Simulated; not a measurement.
Input:

```yaml
crystal:
  periodic: [false, false, false]
  atoms:
    - { symbol: Al, position_ang: [-0.1026, -0.2933, -0.0201] }
    - { symbol: H, position_ang: [0.8332, 0.4379, -1.6284] }
    - { symbol: O, position_ang: [-0.8955, 1.0707, 0.4978] }
    - { symbol: C, position_ang: [-0.2039, 1.9935, -0.2877] }
    - { symbol: H, position_ang: [0.5153, 1.3024, -1.2602] }
    - { symbol: C, position_ang: [0.0624, -2.1558, 0.667] }
    - { symbol: H, position_ang: [-0.9214, 2.6836, -0.7385] }
    - { symbol: H, position_ang: [0.4909, 2.5636, 0.3399] }
    - { symbol: H, position_ang: [0.7092, -2.7836, 0.0538] }
    - { symbol: H, position_ang: [-0.9263, -2.6227, 0.6822] }
    - { symbol: H, position_ang: [0.4388, -2.1963, 1.6942] }
magnetization:
  spin_polarized: true
basis:
  gaussian: { orbitals: STO-3G }
hamiltonian:
  xc: cam_b3lyp
  dispersion: d4
md:
  timestep: 0.5
  n_steps: 150
  ensemble: nve
  temperature: 300.0
  initial_velocities: maxwell_boltzmann
  seed: 715456
```

Run as:

```bash
$ dft run input.yaml --threads 1 --pin off --max-ram 2048MiB --backend cpu --events-out ev --progress --plain --runs-dir out
```

Hardware: 1 thread of Arm Neoverse V1, with other jobs on the host.

Task: Roughly how long does this run take, and how much memory?

Result: 7.4 min, with a peak of 0.13 GiB, for 151 ionic steps.
